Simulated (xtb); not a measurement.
Someone meant to run xtb with GFN2-xTB with ALPB(water) on lutetium atom (Lu), doublet (GFN-xTB shapes and energies of metal compounds can be far from the true ones).

Input for xtb:
```
$ xtb mol.xyz --gfn 2 --chrg 1 --uhf 1 --alpb water --json

# file mol.xyz
1

Lu     0.00000000     0.00000000     0.00000000
```

It wrote (shortened):

```
   ID    Z sym.   atoms
    1   71 Lu     1

           -------------------------------------------------
          |                Calculation Setup                |
           -------------------------------------------------

           -------------------------------------------------
          |                 G F N 2 - x T B                 |
           -------------------------------------------------

      * Solvation model:               ALPB
        Solvent                        water
        Parameter file                 internal GFN2-xTB/ALPB
        Dielectric constant                8.0200E+01
        Reference state                gsolv [1 M gas/solution]
        Free energy shift                  1.0808E-03 Eh       6.7819E-01 kcal/mol
        Temperature                        2.9815E+02 K
        Density                            1.0000E+00 kg/L
        Solvent mass                       1.8000E+01 g/mol
        Interaction kernel             P16
        Born radius scaling (c1)           1.4744E+00
        Born radii integrator          GBOBC
        Born offset                        0.0000E+00 a0       0.0000E+00 AA
        H-bond correction              true
        Ion screening                  false
        Surface tension                    1.0000E-05 Eh       1.5569E+01 dyn/cm
        Grid points                               230 per atom

          ...................................................
          :                      SETUP                      :
          :.................................................:
          :  # basis functions                  10          :
          :  # atomic orbitals                   9          :
          :  # shells                            3          :
          :  # electrons                         2          :
          :  max. iterations                   250          :
          :  Hamiltonian                  GFN2-xTB          :
          :  restarted?                      false          :
          :  GBSA solvation                   true          :
          :  PC potential                    false          :
          :  electronic temp.          300.0000000     K    :
          :  accuracy                    1.0000000          :
          :  -> integral cutoff          0.2500000E+02      :
          :  -> integral neglect         0.1000000E-07      :
          :  -> SCF convergence          0.1000000E-05 Eh   :
[...]
         :: total energy              -0.509486148571 Eh    ::
[...]

         #    Occupation            Energy/Eh            Energy/eV
      -------------------------------------------------------------
         1        2.0000           -0.6012757             -16.3615 (HOMO)
         2                         -0.3896944             -10.6041 (LUMO)
         3                         -0.3896944             -10.6041
         4                         -0.3896944             -10.6041
         5                         -0.3896944             -10.6041
         6                         -0.3896944             -10.6041
         7                         -0.3502021              -9.5295
         8                         -0.3502021              -9.5295
         9                         -0.3502021              -9.5295
      -------------------------------------------------------------
                  HL-Gap            0.2115813 Eh            5.7574 eV
             Fermi-level           -0.4954851 Eh          -13.4828 eV

     #   Z          covCN         q      C6AA      α(0)
     1  71 Lu       0.000     1.000  1533.296   130.805

 Mol. C6AA /au·bohr⁶  :       1533.296404
 Mol. C8AA /au·bohr⁸  :     282392.911848
 Mol. α(0) /au        :        130.804511

Wiberg/Mayer (AO) data.
largest (>0.10) Wiberg bond orders for each atom

 ---------------------------------------------------------------------------
     #   Z sym  total        # sym  WBO       # sym  WBO       # sym  WBO
 ---------------------------------------------------------------------------
     1  71 Lu   0.000
 ---------------------------------------------------------------------------

molecular dipole:
                 x           y           z       tot (Debye)
 q only:        0.000       0.000       0.000
   full:        0.000       0.000       0.000       0.000
molecular quadrupole (traceless):
                xx          xy          yy          xz          yz          zz
 q only:        0.000       0.000       0.000       0.000       0.000       0.000
  q+dip:        0.000       0.000       0.000       0.000       0.000       0.000
   full:        0.000       0.000       0.000       0.000       0.000       0.000

           -------------------------------------------------
          | TOTAL ENERGY               -0.509486148571 Eh   |
          | GRADIENT NORM               0.000000000000 Eh/α |
          | HOMO-LUMO GAP               5.757419085346 eV   |
           -------------------------------------------------

normal termination of xtb
```

Question: What went wrong, and how is it mended?

Answer: The charge was typed as 1. The run ends without an error, but with the wrong result: -0.50949 Eh against -0.81861 Eh for the correct input (194.0 kcal/mol). Signs: gap 5.76 eV in place of 0.00 eV. Mend: --chrg 0.
```diff
-$ xtb mol.xyz --gfn 2 --chrg 1 --uhf 1 --alpb water --json
+$ xtb mol.xyz --gfn 2 --chrg 0 --uhf 1 --alpb water --json
```
